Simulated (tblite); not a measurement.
Species: C₅H₁₂SSi₂.
Geometry (GFN2-xTB, Å), atoms numbered from 1 in this order:
```
atom  x, y, z in Å
C1     0.5331   -1.1194    3.4284
C2     1.1169   -0.3551    2.7067
Si3    1.9983    0.8029    1.5675
S4     2.0181    0.0043   -0.4348
Si5    0.0818   -0.9176   -0.7141
C6    -0.0695   -1.2145   -2.5791
C7    -1.2994    0.2153   -0.0490
C8    -1.3618    1.5733   -0.7418
H9     0.0282   -1.7842    4.0694
H10    1.2815    2.0767    1.5680
H11    3.4072    0.9096    1.9134
H12    0.0987   -2.1719    0.0435
H13    0.7027   -1.8953   -2.9234
H14   -1.0337   -1.6478   -2.8265
H15    0.0398   -0.2900   -3.1390
H16   -1.1549    0.3650    1.0229
H17   -2.2601   -0.2882   -0.1633
H18   -0.4056    2.0876   -0.6680
H19   -2.1242    2.2047   -0.2878
H20   -1.6021    1.4551   -1.7961
```

Computed with GFN2-xTB (tblite): harmonic, unscaled wavenumbers at the GFN2-xTB geometry, gas phase. This tight-binding method is rough: wavenumbers can miss measured ones by several per cent, in bad cases by 10 to 20. Modes of hydrogen on silicon can be 10 to 20 % off. One conformer, not necessarily the lowest.

Harmonic wavenumbers (cm⁻¹): 31.4, 43.8, 67.9, 78.5, 104.4, 110.3, 136.8, 156.8, 171.4, 207.7, 240.8, 278.2, 326.1, 447.1, 481.0, 484.2, 569.5, 615.4, 629.1, 659.1, 678.6, 681.0, 684.7, 719.9, 729.3, 753.9, 785.3, 825.6, 834.1, 980.8, 1022.2, 1076.0, 1240.9, 1292.1, 1367.3, 1418.5, 1472.4, 1478.0, 1486.2, 1508.1, 1511.5, 2206.5, 2233.0, 2261.3, 2329.6, 2967.3, 2984.5, 3012.7, 3024.6, 3033.7, 3037.1, 3041.9, 3048.6, 3352.5.

A = 1492, B = 788.4, C = 710.0 MHz; mass 160.020 u (most abundant isotopes); point group C1, symmetry number 1.

Q: Zero-point energy?

A: ½Σν̃ = 32460 cm⁻¹ = 92.81 kcal/mol.

Q: Entropy at 298.15 K, 1 bar (ideal gas, RRHO, classical rotation)?

A: Translation 41.15, rotation 30.33, vibration 46.83: S = 118.3 cal/(mol K).

Q: And Cp and H(298.15 K) − H(0)?

A: Cp = 49.07 cal/(mol K), of which vibrations give 41.12 (their classical limit is 54 R = 107.3); H(298.15 K) − H(0) = 9.23 kcal/mol without the zero-point energy, 6.86 from vibrations.

Q: What must be added to the electronic energy to get the Gibbs energy at 298.15 K and 1 bar?

A: ZPE + [H(298.15 K) − H(0)] − T·S = 92.81 + 9.23 − 35.27 = 66.77 kcal/mol.

Q: Which modes carry the vibrational entropy at 298.15 K?

A: 31.4 cm⁻¹: 5.74; 43.8 cm⁻¹: 5.08; 67.9 cm⁻¹: 4.21; 78.5 cm⁻¹: 3.93; 104.4 cm⁻¹: 3.37; 110.3 cm⁻¹: 3.26 cal/(mol K); the other 48 give 21.24 together.

Q: How do the functions run with temperature in this model?

A: 
```json
{"T (K)": "100", "S (cal/(mol K))": "79.3", "Cp (cal/(mol K))": "26.0", "H − H(0) (kcal/mol)": "1.73", "G − H(0) (kcal/mol)": "-6.20", "ln q(vib)": "3.58"}
{"T (K)": "200", "S (cal/(mol K))": "101.0", "Cp (cal/(mol K))": "38.1", "H − H(0) (kcal/mol)": "4.94", "G − H(0) (kcal/mol)": "-15.27", "ln q(vib)": "8.04"}
{"T (K)": "300", "S (cal/(mol K))": "118.6", "Cp (cal/(mol K))": "49.3", "H − H(0) (kcal/mol)": "9.32", "G − H(0) (kcal/mol)": "-26.27", "ln q(vib)": "12.07"}
{"T (K)": "500", "S (cal/(mol K))": "148.0", "Cp (cal/(mol K))": "65.9", "H − H(0) (kcal/mol)": "20.95", "G − H(0) (kcal/mol)": "-53.03", "ln q(vib)": "19.34"}
{"T (K)": "800", "S (cal/(mol K))": "182.6", "Cp (cal/(mol K))": "81.6", "H − H(0) (kcal/mol)": "43.26", "G − H(0) (kcal/mol)": "-102.85", "ln q(vib)": "28.77"}
{"T (K)": "1000", "S (cal/(mol K))": "201.6", "Cp (cal/(mol K))": "88.8", "H − H(0) (kcal/mol)": "60.33", "G − H(0) (kcal/mol)": "-141.32", "ln q(vib)": "34.30"}
```

q(vib) and H(0) count from the zero-point level.

Q: Blend soft modes into free rotors: weight 1/[1 + (100 cm⁻¹/ν̃)⁴] for the oscillator and the rest for a rotor with moment μB/(μ + B), μ = h/(8π²ν), B = 10⁻⁴⁴ kg m². What vibrational entropy results?

A: 41.82 cal/(mol K) in place of 46.83, which changes −T·S at 298.15 K by +1.50 kcal/mol.

Hindered rotation and anharmonicity are outside this model. Other conformers, if any are populated, would add a mixing term that is left out. The structure is chiral; the term R ln 2 for an equal mix with its mirror image is left out.

The GFN2-xTB harmonic vibrations run behind this (20 atoms in its input) took 1.8 s of wall time on one thread of Arm Neoverse N1. The host was shared, so the time is rough.
